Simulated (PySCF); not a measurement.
A side-by-side comparison of computed properties.

First species: 2-chlorothiophene, C₄H₃ClS.
InChI=1S/C4H3ClS/c5-4-2-1-3-6-4/h1-3H

Second species: C₁₂H₂₇P.
Numbering: `[CH3:1][CH:2]([CH3:3])[CH2:4][P:5]([CH2:6][CH:7]([CH3:8])[CH3:9])[CH2:10][CH:11]([CH3:12])[CH3:13]` (hydrogens: H14, H15, H16 on C1; H17 on C2; H18, H19, H20 on C3; H21, H22 on C4; H23, H24 on C6; H25 on C7; H26, H27, H28 on C8; H29, H30, H31 on C9; H32, H33 on C10; H34 on C11; H35, H36, H37 on C12; H38, H39, H40 on C13)

Levels: CAM-B3LYP/def2-SVPD for HOMO energy, LUMO energy, HOMO–LUMO gap and static isotropic polarisability; TDDFT CAM-B3LYP/def2-SVPD for lowest singlet excitation; TDA CAM-B3LYP/def2-SVPD for lowest triplet excitation (Tamm–Dancoff). Geometries: PBE0-D3(BJ)/def2-SVP. Each species is one conformer at its optimised geometry, gas phase, non-relativistic unless stated; the electronic structure was computed with PySCF and density fitting.

Which has the higher S1 energy?

The second: 6.31 eV against 5.41 eV, a difference of 0.90 eV.

Which of the two has the higher static isotropic polarisability, and by how much?

The second: 174.9 au against 76.3 au, a difference of 98.6 au.

Which has the higher HOMO–LUMO gap?

The second: 8.80 eV against 8.29 eV, a difference of 0.51 eV.

Which of the two has the higher T1 energy, and by how much?

The second: 5.37 eV against 3.53 eV, a difference of 1.84 eV.

Which of the two has the higher HOMO energy, and by how much?

The second: -7.46 eV against -8.08 eV, a difference of 0.62 eV.

Which has the higher LUMO energy?

The second: 1.34 eV against 0.21 eV, a difference of 1.13 eV.

On the first: The principal polarisabilities are 49.7, 81.7 and 97.4 au; their mean is the isotropic value. The vertical singlet–triplet gap S1 − T1 is 1.88 eV (TDDFT singlet less Tamm–Dancoff triplet; S1: HOMO→LUMO, weight 0.96; T1: HOMO→LUMO, weight 0.92).

On the second: The polarisability is 25.92 Å³ as a volume (1 au = 0.148185 Å³), or 1.53 au for each of the 114 electrons. No computed singlet falls in the visible range (750 to 380 nm, 1.65 to 3.26 eV); S1 lies 3.05 eV above its blue end.

Cost: of two timed runs behind this (TDDFT CAM-B3LYP/def2-SVPD; inputs of 9 to 40 atoms), the shorter took 51 s of wall time and the longer 11 min, on one thread of Arm Neoverse V1 or Arm Neoverse V2. The hosts were shared with other jobs, which can slow a run.
